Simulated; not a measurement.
Ir36+, configuration [Kr] 4d5 (the NIST ground configuration). All-electron calculation, scalar-relativistic Kohn-Sham, r2SCAN, spin-polarised, spherical densities, finite nucleus; open shells are filled with parallel spins first (spin-orbit coupling, left out, can overturn this in heavy ions); meta-GGA in the generalised Kohn-Sham scheme; Fermi nuclear charge, rms radius 5.4032 fm. Program: a radial shooting solver on a logarithmic mesh with Libxc functionals.

Radial electron density D(r) = 4 pi r^2 rho(r):

r (bohr)   D(r) (e/bohr)   spin D(r)
0.0007354          5.771  -0.0000855
0.0009349          8.331   -0.000123
0.001188           11.92   -0.000175
0.001523           17.07   -0.000249
0.001936           23.81   -0.000344
0.002461           32.64   -0.000466
0.003129           43.76   -0.000615
0.003977           57.05   -0.000784
0.005056           71.78   -0.000953
0.006479           86.89    -0.00107
0.008237           98.92    -0.00101
0.01047            105.6   -0.000383
0.01331            105.4     0.00203
0.01692            99.76      0.0103
0.02151            94.71      0.0368
0.02735            98.68       0.116
0.03505            116.2       0.347
0.04455            136.9       0.895
0.05664            142.7        2.02
0.072              126.6        3.83
0.09153            109.6        5.81
0.1164             116.6        6.32
0.1491             129.0        3.64
0.1895             104.4       0.167
0.241              60.84        2.19
0.3063             47.07        11.0
0.3894             48.27        16.4
0.495              29.91        11.2
0.6344             8.150        3.42
0.8064            0.9265       0.447
1.025            0.03602      0.0205
1.303          0.0003788    0.000254

D(r) has 4 maxima, at r = 0.0117, 0.0536, 0.147, 0.362 bohr, and minima at 0.0226, 0.0968, 0.299 bohr, inside which lie 1.90, 11.04, 29.27 electrons.

The calculation behind this needed 0.15 s of wall time on one thread (processor not recorded).
